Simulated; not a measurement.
Reaction: Si2H5Cl (SMILES Cl[SiH2][SiH3]) → Si2H4Cl (SMILES [SiH2][SiH2]Cl, doublet) + H (doublet) (the H-Si bond breaks)
Each species at its own B3LYP-D3(BJ)/def2-TZVP minimum.

Total energies in hartree. Radicals and triplets start from unrestricted determinants; spin-orbit coupling is neglected. Correlated methods leave the cores frozen. No relativity. Where a partner has so few electrons that a lower coupled-cluster level is exact, that level stands in.

```csv
species,HF/cc-pV(T+d)Z,CCSD(T)/cc-pV(T+d)Z,HF/cc-pV(Q+d)Z,CCSD(T)/cc-pV(Q+d)Z,CCSD(T)/cc-pV(D+d)Z,CCSDT(Q)/cc-pV(D+d)Z
"1: Si2H5Cl (chloro(silyl)silane, SMILES [SiH3][SiH2]Cl)",-1040.37350,-1040.89143,-1040.38420,-1040.93917,-1040.73902,-1040.74097
"2: Si2H4Cl (SMILES [SiH2][SiH2]Cl, doublet)",-1039.75658,-1040.24467,-1039.76686,-1040.29075,-1040.09734,-1040.09935
3: H (doublet),-0.49981,-0.49981,-0.49995,-0.49995,-0.49928,-0.49928
```

Question: Work out the bond dissociation energy (electronic) in kcal/mol: take Hartree-Fock from cc-pV(Q+d)Z, extrapolate the CCSD(T) correlation energy as X^-3 (X = 3, 4), and add CCSDT(Q) - CCSD(T) in cc-pV(D+d)Z. 1 hartree = 627.51 kcal/mol.

Answer: 
Species 1: correlation (64·(-0.55497) - 27·(-0.51793))/37 = -0.58200; step -0.00195; E1 = -1040.38420 + (-0.58200) + (-0.00195) = -1040.96815
Species 2: correlation (64·(-0.52389) - 27·(-0.48809))/37 = -0.55001; step -0.00201; E2 = -1039.76686 + (-0.55001) + (-0.00201) = -1040.31888
Species 3: correlation (64·(0.00000) - 27·(0.00000))/37 = 0.00000; step +0.00000; E3 = -0.49995 + (0.00000) + (+0.00000) = -0.49995
-1·E1 +1·E2 +1·E3 = 0.14932 hartree = 93.7 kcal/mol.
